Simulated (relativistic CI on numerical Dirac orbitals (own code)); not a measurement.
Radial Dirac CI calculation of Bh³⁺.

Command:

```sh
python run_levels.py task.json out
```

Input:

```
atom Bh  Z=107  charge=3  electrons=104
nucleus A=270  rms_radius_fm=5.9733
hamiltonian dirac-coulomb  breit=off  qed=on  c_scale=1.25
orbitals kli  potential=per-configuration
slater_scale 1
correlation none
mixing on
grid step=0.0125 r_max=64.9
scf mixing=0.4 start=green max_iterations=150 tolerance=1e-06 node_fill=0.05
configurations
  [Rn] 5f14 6d4
end
```

Output:

```
SCF 1: [Rn] 5f14 6d4
 iter      energy (Ha)   residual   last orbital (Ha)
    1    -39425.196272   3.12e+00     -3.07266
    2    -39479.429353   1.04e+00     -1.71707
    3    -39483.622273   3.42e-01     -1.35721
    4    -39484.090799   1.58e-01     -1.35476
    5    -39484.150662   1.78e-02     -1.31175
    6    -39484.146140   1.39e-02     -1.30895
    7    -39484.149131   3.34e-03     -1.31145
    8    -39484.150044   8.74e-04     -1.31282
    9    -39484.149924   1.85e-04     -1.31255
   10    -39484.149888   1.06e-05     -1.31247
   11    -39484.149889   1.74e-07     -1.31248
orbital energies (Ha): 5d5/2 -8.6380  5f5/2 -2.8128  5f7/2 -2.7126  6s -4.0904  6p1/2 -3.1032  6p3/2 -2.5984  6d3/2 -1.3631  6d5/2 -1.3125
configuration averages (Ha): Dirac-Coulomb, Breit, QED
  6d4                         -39484.149889    0.000000   31.535342
levels: no., configuration, term, J, E (cm-1), weight
   1 6d4                    5D   0                0.0  0.70
   2 6d4                    5D   1             3445.8  0.87
   3 6d4                    5D   2             6750.4  0.93
   4 6d4                    5D   3             9546.2  0.89
   5 6d4                    5D   4            11668.4  0.74
   6 6d4                    3P   0            17804.8  0.57
   7 6d4                    3H   4            19011.1  0.60
   8 6d4                    3G   3            22953.4  0.63
   9 6d4                    3H   5            23633.0  0.79
  10 6d4                    3F   2            24068.3  0.74
  11 6d4                    3P   1            24313.7  0.80
  12 6d4                    3H   6            25737.1  0.75
  13 6d4                    3G   4            28191.1  0.52
  14 6d4                    3P   2            29828.7  0.49
lowest total energy -39452.769548 Ha
end: converged
```

Against the reference input this run has: SCF tolerance 1e-06, Breit term off, speed of light × 1.25. The reference run ends at -41653.936424 Ha with Breit and QED terms. With a changed speed of light or nuclear radius the levels are not those of the real ion, and the QED model is not rescaled.

With so few configurations and no correlation, terms lie too far apart (by 10 to 50 % or more near neutrality), their order can be wrong, and levels of other configurations are missing.
